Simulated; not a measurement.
Results of a calculation; reference values are marked as such.
Question: Mt VII, configuration [Rn] 5f(5/2: 6, 7/2: 7) 6d(3/2: 4, 5/2: 0) (not the ground configuration). Level of theory: Dirac Kohn-Sham, BLYP, spin-unpolarised, spherical densities, finite nucleus; Fermi nuclear charge, rms radius 6.02 fm (estimated from 0.836 A^(1/3) + 0.57 fm) (a radial shooting solver on a logarithmic mesh with Libxc functionals).

Spin-orbit splittings of the eigenvalues, e(l+1/2) - e(l-1/2), with zeta = 2 splitting/(2l+1) and mean radii in bohr:

| shell | occ. | splitting (eV) | zeta (eV) | <r> j=l-1/2 | <r> j=l+1/2 |
|---|---|---|---|---|---|
| 2p | 6 | 9298 | 6198 | 0.03319 | 0.04605 |
| 3p | 6 | 2233 | 1489 | 0.1038 | 0.1267 |
| 3d | 10 | 394.9 | 157.9 | 0.1082 | 0.1145 |
| 4p | 6 | 629.1 | 419.4 | 0.2363 | 0.2786 |
| 4d | 10 | 104.6 | 41.83 | 0.2703 | 0.2817 |
| 4f | 14 | 30.41 | 8.689 | 0.2615 | 0.2668 |
| 5p | 6 | 176.4 | 117.6 | 0.4879 | 0.5719 |
| 5d | 10 | 25.49 | 10.19 | 0.6087 | 0.6345 |
| 5f | 13 | 5.097 | 1.456 | 0.7530 | 0.7705 |
| 6p | 6 | ? | ? | 1.056 | 1.265 |
| 6d | 4 | 3.598 | 1.439 | 1.544 | 1.613 |

Estimate the 6p splitting.

Answer: 36.26 eV (zeta = 24.17 eV).

Time and hardware: the calculation behind this took 0.21 s on one thread (processor not recorded).
